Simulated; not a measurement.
`[CH3][AlH][BH]S` + `O[SiH3]` → `[SiH3]OBS` + `[CH3][AlH2]`  (cleavage of the B–Al bond)

Computed with an electronic-structure code on PBE0-D4/def2-TZVP structures; ΔE is electronic, products minus reactants. CCSD(T)/CBS is the MP2 limit (def2-TZVPP, def2-QZVPP) plus CCSD(T) − MP2 in def2-TZVPP, frozen cores. This one scheme is used for every species. Functionals use def2-TZVPP. B3LYP here is the variant with VWN-RPA as its local correlation; programs differ in this. One conformer a species, not always the lowest.

`[CH3][AlH][BH]S`:

```xyz
10

C    -0.747   -1.682   -0.244
Al   -0.501    0.036    0.662
B     1.252    1.200    0.433
S     1.546    2.437   -0.798
H    -1.569   -1.610   -0.966
H    -1.038   -2.459    0.471
H     0.139   -2.027   -0.781
H    -1.693    0.575    1.577
H     2.218    1.101    1.139
H     0.393    2.428   -1.493
```

`O[SiH3]`:

Cartesian coordinates in Å:
```
O -0.173 0.745 1.028
Si -0.046 -0.328 -0.215
H 0.273 1.587 0.940
H -0.603 0.227 -1.480
H -0.822 -1.520 0.196
H 1.371 -0.710 -0.469
```

`[SiH3]OBS`:

Z-matrix (Å, degrees):
```
Si
O 1 1.646
H 1 1.481 2 108.1
H 1 1.488 2 111.3 3 120.2
H 1 1.481 2 107.9 3 -119.6
B 2 1.348 1 142.0 3 -116.4
S 6 1.807 2 125.7 1 -0.2
H 6 1.196 2 119.3 1 179.8
H 7 1.345 6 98.4 2 -0.1
```

`[CH3][AlH2]`:

Cartesian coordinates in Å:
```
C -0.684 0.311 0.487
Al 0.827 -0.351 -0.554
H -0.720 1.402 0.528
H -1.622 -0.018 0.021
H -0.690 -0.076 1.509
H 1.434 0.514 -1.742
H 1.455 -1.780 -0.249
```

(1) Is it downhill or uphill in electronic energy at CCSD(T)/CBS, and by how much? (Best estimate.)

(2) What do these levels give: PBE-D4, revPBE-D4, B97M-V, B3LYP-D4, r2SCANh-D4, B2PLYP, revPBE, HF/def2-SVP, CCSD(T)/def2-SVP, MP2/def2-TZVPP, HF/def2-QZVPP, HF/CBS(def2)? (Best estimate.)

Largest T1 diagnostic among the species: 0.014.

Results:

(1) Computed: Downhill: ΔE = -32.7 kcal/mol.

(2) The calculation gave: PBE-D4 -30.2, revPBE-D4 -30.7, B97M-V -36.5, B3LYP-D4 -34.5, r2SCANh-D4 -33.0, B2PLYP -34.1, revPBE -28.5, HF/def2-SVP -40.3, CCSD(T)/def2-SVP -37.2, MP2/def2-TZVPP -34.3, HF/def2-QZVPP -37.7, HF/CBS(def2) -37.8 kcal/mol.

The D4 term adds −0.9 kcal/mol with B3LYP and −0.5 kcal/mol with PBE0; it sums over pairs of atoms, weighted by their polarisabilities, and B3LYP, whose exchange is more repulsive, gets the larger term. In def2-TZVPP, CCSD(T) changes the Hartree–Fock value by +4.5 kcal/mol (the triples alone add +0.5 kcal/mol) and MP2 changes it by +3.2 kcal/mol. From PBE to PBE0 (25 % exact exchange), in def2-TZVPP and without D4, ΔE moves by −1.2 kcal/mol.

Wall-clock times of runs on species here (6 to 10 atoms): revPBE-D4/def2-TZVPP single point (4 runs), 0.8 to 2.8 s each; PBE-D4/def2-TZVPP single point (4 runs), 1.1 to 3.6 s each; B3LYP-D4/def2-TZVPP single point (4 runs), 1.2 to 6.5 s each; MP2/def2-QZVPP single point (3 runs), 4.3 to 24 s each; CCSD(T)/def2-TZVPP single point (4 runs), 5.5 to 62 s each; CCSD(T)/def2-QZVPP single point, 6.2 min. They ran on 2 threads of AMD EPYC 9R14 (where recorded). Some hosts were shared, and the program was a development build.
